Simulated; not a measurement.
A further run on [Co(H2O)4(acac)]2+ (C₅H₁₅CoO₆²⁺).

```yaml
crystal:
  periodic: [false, false, false]
  atoms:
    - {symbol: Co, position_ang: [-0.885707, -0.873979, -0.002998]}
    - {symbol: O, position_ang: [-0.950615, -0.917128, 1.917416]}
    - {symbol: H, position_ang: [-1.669820, -0.418181, 2.346607]}
    - {symbol: H, position_ang: [-0.128849, -0.718584, 2.402010]}
    - {symbol: O, position_ang: [-0.918197, -0.926774, -1.923975]}
    - {symbol: H, position_ang: [-0.429135, -1.651070, -2.355869]}
    - {symbol: H, position_ang: [-0.705264, -0.105373, -2.402983]}
    - {symbol: O, position_ang: [0.936380, -1.019958, 0.058142]}
    - {symbol: C, position_ang: [1.754319, -0.012308, 0.038800]}
    - {symbol: C, position_ang: [3.200282, -0.383522, 0.037060]}
    - {symbol: C, position_ang: [1.347567, 1.328606, 0.002265]}
    - {symbol: C, position_ang: [0.012830, 1.754067, -0.032336]}
    - {symbol: C, position_ang: [-0.339753, 3.204532, -0.024602]}
    - {symbol: O, position_ang: [-1.006398, 0.950147, -0.054190]}
    - {symbol: H, position_ang: [3.791830, 0.346854, 0.606669]}
    - {symbol: H, position_ang: [3.352728, -1.395232, 0.433216]}
    - {symbol: H, position_ang: [3.569793, -0.363272, -1.003944]}
    - {symbol: H, position_ang: [2.124947, 2.094696, 0.002239]}
    - {symbol: H, position_ang: [0.424998, 3.797550, -0.544521]}
    - {symbol: H, position_ang: [-0.373220, 3.554404, 1.022922]}
    - {symbol: H, position_ang: [-1.328586, 3.375774, -0.468786]}
    - {symbol: O, position_ang: [-2.860098, -0.854194, 0.024077]}
    - {symbol: H, position_ang: [-3.337900, -1.424375, -0.605558]}
    - {symbol: H, position_ang: [-3.216478, 0.044385, -0.109818]}
    - {symbol: O, position_ang: [-0.893516, -2.848294, -0.040865]}
    - {symbol: H, position_ang: [-1.471681, -3.320600, 0.585644]}
    - {symbol: H, position_ang: [-0.000454, -3.218162, 0.093397]}
basis:
  gaussian: {orbitals: STO-3G, nuclear_model: gaussian}
total_charge: 2
hamiltonian: {xc: {name: B97}}
```

```sh
$ dft run in.yaml --threads 2 --pin off --events-out ev --progress --plain --max-ram 32768MiB --backend cuda --devices 0, --max-vram 18GiB
```

It prints (some lines left out):

```
Functional definition: B97
1180 factors; integrals over basis functions are off by at most 3.6e-4 eV
mean field evaluation 1: about -54245.9312 eV, gradient 2.1e2 eV
mean field evaluation 2: about -53103.4744 eV, gradient 3.7e2 eV
mean field evaluation 4: about -54250.3570 eV, gradient 2.4e2 eV
mean field evaluation 8: about -54267.9048 eV, gradient 2.6e2 eV
mean field evaluation 16: about -54672.3919 eV, gradient 4.7e-1 eV
mean field -54672.27784216 eV, -2009.1691524985 hartree, gradient 2.0e-5 eV, S^2 0.000000; 0 other end points of the search recorded, 0 dependent functions left out
reference -54672.27786793 eV, -2009.1691534454 hartree; 59, 59 occupied and 29, 29 virtual orbitals, 1180 factors
Total energy: -54672.27786793 eV, -2009.1691534454 hartree
```

It took 11 s on 2 threads of AMD EPYC 7R13 on a shared host and a share (18 GiB) of an NVIDIA H100 80GB HBM3, peak host memory 0.87 GiB.

The restricted singlet is unstable towards broken spin symmetry in Hartree–Fock (as tested in another run); at RKS B97/STO-3G this wasn't settled.
